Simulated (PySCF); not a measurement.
## Partial charges of `CCB(C)O`

C3H9BO.
Geometry (PBE0-D3(BJ)/def2-SVP, Å), atoms numbered from 1 in this order:
```
atom  x, y, z in Å
C1     1.8091    0.1782    0.1101
C2     0.7284   -0.0684    1.1673
B3    -0.6645   -0.4529    0.5275
C4    -1.5329    0.5947   -0.2770
O5    -1.0920   -1.7322    0.7102
H6     2.7800    0.4292    0.5662
H7     1.5423    1.0098   -0.5618
H8     1.9687   -0.7112   -0.5206
H9     0.6041    0.8482    1.7726
H10    1.0523   -0.8639    1.8581
H11   -2.0556    1.2419    0.4511
H12   -0.9110    1.2689   -0.8866
H13   -2.3030    0.1508   -0.9282
H14   -1.9348   -1.9074    0.2789
```

Density: PBE0/pcSseg-1 (PySCF); schemes: Mulliken, IAO, Hirshfeld and ESP-fitted. The structure is a single PBE0-D3(BJ)/def2-SVP conformer in the gas phase; no vibrational or solvent corrections.

Question: Atoms with like bonding are taken together and averaged. Which atoms carry the lowest charge in the Mulliken, IAO, Hirshfeld and ESP-fitted schemes?

Answer: The schemes don't all agree: Mulliken C4 (-0.559); IAO C4 (-0.591); Hirshfeld O5 (-0.240); ESP-fitted O5 (-0.712).

Question: For which atoms does the sign change between the 4 schemes (beyond +0.03 e in one, beyond −0.03 e in another)?

Answer: For none.

Question: At which atom do the 4 schemes differ most?

Answer: At C4: from -0.711 (ESP-fitted) to -0.200 e (Hirshfeld), 0.511 e apart.

Question: Give the atomic charges in each scheme.

Answer: In e; atoms taken as equivalent share a row and are averaged (×n: the atom named and its like, n in all):

```
       atom                environment  Mulliken     IAO  Hirshfeld  ESP-fitted
         C1              methyl carbon    -0.324  -0.392     -0.111      -0.129
         C2  sp3 carbon bound to boron    -0.448  -0.410     -0.146      -0.052
         B3     three-coordinate boron    +0.485  +0.424     +0.224      +0.600
         C4  sp3 carbon bound to boron    -0.559  -0.591     -0.200      -0.711
         O5         boron-bound oxygen    -0.378  -0.510     -0.240      -0.712
   H6/H7/H8            methyl hydrogen    +0.115  +0.132     +0.036      +0.031
     H9/H10         methylene hydrogen    +0.125  +0.140     +0.034      +0.002
H11/H12/H13            methyl hydrogen    +0.130  +0.149     +0.040      +0.154
        H14          hydroxyl hydrogen    +0.240  +0.358     +0.175      +0.445
```

Mean size of the charges over all atoms: IAO 0.272 e, Mulliken 0.244 e, ESP-fitted 0.230 e, Hirshfeld 0.100 e. Each set sums to the total charge, 0, to within 0.001 e. The ESP scheme is a least-squares fit of atom-centred charges to the potential on four shells outside the van der Waals surface, with the total charge fixed.

Some averages cover members that differ in this geometry: H11/H12/H13, ESP-fitted +0.139 to +0.168; H11/H12/H13, IAO +0.133 to +0.161; H11/H12/H13, Mulliken +0.114 to +0.141 e.

Question: How many electrons does the Mulliken scheme count on C4?

Answer: Z − q = 6 − (-0.559) = 6.559.

Question: How closely do the schemes follow one another over all atoms?

Answer: Correlation coefficient and root-mean-square difference: Mulliken with IAO 0.99, 0.056 e; IAO with Hirshfeld 0.97, 0.195 e; Mulliken with Hirshfeld 0.96, 0.172 e; Hirshfeld with ESP-fitted 0.93, 0.231 e; IAO with ESP-fitted 0.89, 0.160 e; Mulliken with ESP-fitted 0.86, 0.177 e.

Question: Sum the charges by element, for elements with more than one atom.

Answer: 
| element | atoms | Mulliken | IAO | Hirshfeld | ESP-fitted |
| --- | --- | --- | --- | --- | --- |
| C | 3 | -1.331 | -1.394 | -0.457 | -0.892 |
| H | 9 | +1.224 | +1.479 | +0.473 | +1.005 |

Cost: the PBE0/pcSseg-1 NMR shielding run behind this (14 atoms in its input) took 11 s (wall time) on one thread of Arm Neoverse V2, with a peak memory of 0.7 GiB. The host was shared, so the time is rough.
